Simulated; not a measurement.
Reactions of `[AlH2][CH2][SiH2][SeH]`.

Computed with an electronic-structure code on PBE0-D4/def2-TZVP structures; ΔE is electronic, products minus reactants. CBS: MP2 limit from def2 TZ/QZ plus the TZ coupled-cluster correction, frozen cores. This one scheme is used for every species. Functionals use def2-TZVPP. B3LYP here is the variant with VWN-RPA as its local correlation; programs differ in this. Elements past krypton have def2 core potentials. For Se, Sn outer-core shells are correlated without core-valence functions, which leaves a few kJ/mol of doubt a bond. Scalar relativity is left out up to krypton. Each species was taken in one conformer, which may not be the lowest. Close contacts that the SMILES don't draw, and that count in the energies: Se···Al 2.70 Å in `[AlH2][CH2][SiH2][SeH]`; Al···F 1.96 Å in `F[CH](F)[AlH2]`.

| reaction | CCSD(T)/CBS(def2) (kJ/mol) |
| --- | --- |
| `[AlH2][CH2][SiH2][SeH]` + `OCF` → `FCO[SiH2][SeH]` + `[CH3][AlH2]` | -40 |
| `[AlH2][CH2][SiH2][SeH]` + `C=C(C)CO` → `C=C([SeH])CO` + `C[SiH2][CH2][AlH2]` | 114 |
| `[AlH2][CH2][SiH2][SeH]` + H₂Se → `[SeH][SeH]` + `[AlH2][CH2][SiH3]` | 105 |
| `[AlH2][CH2][SiH2][SeH]` + `[SH][SnH3]` → `[SH][SnH2][SeH]` + `[AlH2][CH2][SiH3]` | 17 |
| `[AlH2][CH2][SiH2][SeH]` + `OC(F)F` → `F[CH](F)[AlH2]` + `OC[SiH2][SeH]` | ? |
| `[AlH2][CH2][SiH2][SeH]` + `[CH3][Al]([SiH3])[SiH3]` → `[CH3][Al]([AlH2])[SiH3]` + `[SiH3]C[SiH2][SeH]` | ? |
| `[AlH2][CH2][SiH2][SeH]` + `N[SiH2]N` → `N[SiH2]N[CH2][AlH2]` + `[SiH3][SeH]` | 157 |
| `[AlH2][CH2][SiH2][SeH]` + `CC(C)CN` → `C[CH]([AlH2])CN` + `CC[SiH2][SeH]` | 87 |
| `[AlH2][CH2][SiH2][SeH]` + `[SiH3]CS` → `SC[SiH2][SeH]` + `[AlH2][CH2][SiH3]` | ? |
| `[AlH2][CH2][SiH2][SeH]` + `FBN[SiH3]` → `[SiH3]NB[SeH]` + `F[SiH2][CH2][AlH2]` | 33 |

**Question.** Fill in the missing values. (Estimate.)

**Answer.** The program gave: `[AlH2][CH2][SiH2][SeH]` + `OC(F)F` → `F[CH](F)[AlH2]` + `OC[SiH2][SeH]`: +184.0 kJ/mol; `[AlH2][CH2][SiH2][SeH]` + `[CH3][Al]([SiH3])[SiH3]` → `[CH3][Al]([AlH2])[SiH3]` + `[SiH3]C[SiH2][SeH]`: +49.3 kJ/mol; `[AlH2][CH2][SiH2][SeH]` + `[SiH3]CS` → `SC[SiH2][SeH]` + `[AlH2][CH2][SiH3]`: +40.9 kJ/mol.

Largest T1 diagnostic: 0.014, for `F[CH](F)[AlH2]`.

Wall times of runs on species here (3 to 16 atoms): PBE0-D4/def2-TZVPP single point (29 runs), 0.56 to 4.9 s each on 2 to 4 threads, plus one NVIDIA H100 GPU for one of the runs; CCSD(T)/def2-TZVPP single point (29 runs), 1.4 s to 16 min each on 2 to 4 threads, plus one NVIDIA H100 GPU for 2 of the runs. They ran on various AMD EPYC, Arm Neoverse and Intel Xeon processors (where recorded). Some hosts and some GPUs were shared with other jobs. The program was a development build.
